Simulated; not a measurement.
CH4NS, SMILES `C[N+]S` (charge 1, multiplicity 3).

Cartesian coordinates (Å):
SMILES: C[N+]S
```xyz
7

C     -0.8776    -0.2487    -0.0781
N      0.4405     0.1067     0.3000
S      1.6458     1.0470    -0.1543
H     -1.5021     0.6591    -0.0628
H     -0.8827    -0.6545    -1.0975
H     -1.2703    -0.9688     0.6404
H      2.4464     0.0593    -0.6542
```
Charge +1, spin multiplicity 3.

Give the CASSCF energy, the corrected energy and the weight of the reference for frozen-core fic-MRCISD+Q@CASSCF(2e,2o)/cc-pVTZ // B3LYP-D3(BJ)/def2-TZVP.


```json
{
 "CASSCF energy": "-491.8610 Ha",
 "corrected_energy": "-492.4135 Ha",
 "weight_of_the_reference": "0.867"
}
```
